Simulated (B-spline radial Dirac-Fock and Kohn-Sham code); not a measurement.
## X-ray emission lines of Lr¹³⁺

System: the Lr¹³⁺ ion in the configuration [Rn] 5f4 (tabulated as the ground configuration, which this calculation does not bear out).

Calculated with a radial finite-basis atomic code, using multi-electron Dirac-Fock with separately optimised hole states, Breit and Lamb-shift corrections added in first order. A line energy is the difference of two single-hole energies; the list is a selection of electric-dipole transitions between resolved j subshells. Correlation and solid-state effects are left out.

```tsv
line	energy (keV)	wavelength (Å)
Kβ2' (K-N3)	151.425	0.081878
Kβ2'' (K-N2)	150.977	0.082121
Kβ1 (K-M3)	147.076	0.084299
Kβ3 (K-M2)	145.465	0.085233
Kα1 (K-L3)	130.593	0.094939
Kα2 (K-L2)	123.850	0.10011
Lγ4 (L1-O3)	29.797	0.41609
Lγ6 (L2-O4)	28.948	0.42831
Lγ3 (L1-N3)	28.566	0.43402
Lγ2 (L1-N2)	28.118	0.44094
Lγ1 (L2-N4)	27.907	0.44428
Lγ5 (L2-N1)	26.915	0.46065
```
